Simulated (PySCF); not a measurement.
**Computed NMR parameters against published values**

Geometry:
```
atom   x (Å)   y (Å)   z (Å)
  N1   2.781   0.729  -1.206
  C2   2.013   0.571  -0.354
  C3   1.026   0.368   0.702
  C4  -0.178   1.341   0.570
  C5  -1.294   0.488  -0.024
  C6  -1.103  -0.855   0.673
  C7   0.413  -1.064   0.648
  H8   1.549   0.536   1.657
  H9   0.066   2.233  -0.022
 H10  -0.464   1.683   1.577
 H11  -2.293   0.925   0.127
 H12  -1.146   0.374  -1.111
 H13  -1.463  -0.786   1.713
 H14  -1.650  -1.681   0.195
 H15   0.713  -1.558  -0.288
 H16   0.779  -1.693   1.472
```

What is known from experiment: δ 13C C4/C7 30.5; C3 27.0; C5/C6 24.2 ppm (measured; solution, not stated per compound (mostly CDCl3 or CCl4); Pretsch, Buehlmann, Badertscher, Structure Determination of Organic Compounds, 4th ed. (2009)).

Isolated molecule, a single conformation, rapidly exchanging positions averaged, non-relativistic Hamiltonian. Shielding tensors at PBE0/pcSseg-1 (GIAO); PBE0-D3(BJ)/def2-SVP structure; PySCF 2.14.

(1) What does the calculation give, and how does it compare?

(2) How far are the unscaled 13C shifts from the references?

Results:

(1) 
Reference values: measured (solution, not stated per compound (mostly CDCl3 or CCl4); Pretsch, Buehlmann, Badertscher, Structure Determination of Organic Compounds, 4th ed. (2009)).
| atoms | quantity | reference | computed | computed, scaled |
| --- | --- | --- | --- | --- |
| C4/C7 | δ 13C | 30.5 | 34.6 | 32.8 |
| C3 | δ 13C | 27.0 | 26.4 | 24.8 |
| C5/C6 | δ 13C | 24.2 | 29.7 | 28.0 |

Computed shifts are σ(ref) − σ with the named reference compound (TMS for H and C) calculated as an isolated molecule at the same level. The measured values may be among those fitted. Empirical linear scaling, fitted to shifts measured mostly in CDCl3 for H and C (δ vs TMS): 13C (scatter 1.9 ppm rms, 2.3 ppm with the 23 outliers that the fit left out). A few per cent of atoms miss by over 2 rms, more outside the fitted compound classes.

(2) Mean signed difference +3.00 ppm, mean absolute 3.40 ppm over 3 comparisons; the largest is +5.5 ppm at C5/C6 (sp3 CH2 in a ring).

Time and hardware: the PBE0/pcSseg-1 NMR shielding run behind this (16 atoms in its input) took 16 s on one thread (processor not recorded).
